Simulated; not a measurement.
All-electron atom: At2+ in [Xe] 4f13.5 5d10 6s2 6p3.5 (fractional occupations, a model configuration). All-electron calculation, non-relativistic Kohn-Sham, PBE, spin-polarised, spherical densities, point nucleus; open shells are filled with parallel spins first (spin-orbit coupling, left out, can overturn this in heavy ions); relativity is left out, which matters for an element this heavy. Program: a radial shooting solver on a logarithmic mesh with Libxc functionals.

Normalised radial functions P(r) = r R(r), r in bohr:

r	6p up
0.002658	0.0033
0.004161	0.0076
0.006512	0.0169
0.01027	0.0356
0.01608	0.0672
0.02517	0.1069
0.03971	0.1227
0.06216	0.0488
0.09729	-0.1171
0.1535	-0.1479
0.2402	0.1364
0.376	0.1979
0.5933	-0.2757
0.9286	-0.2486
1.453	0.4707
2.293	0.7547
3.589	0.3520
5.618	0.0513

6p up: eigenvalue -24.493 eV, 4 radial nodes at r = 0.0718, 0.200, 0.465, 1.10 bohr, <r> = 2.36 bohr, 90 % of the charge inside 3.38 bohr.

The calculation behind this took 0.28 s of wall time on one thread (processor not recorded).
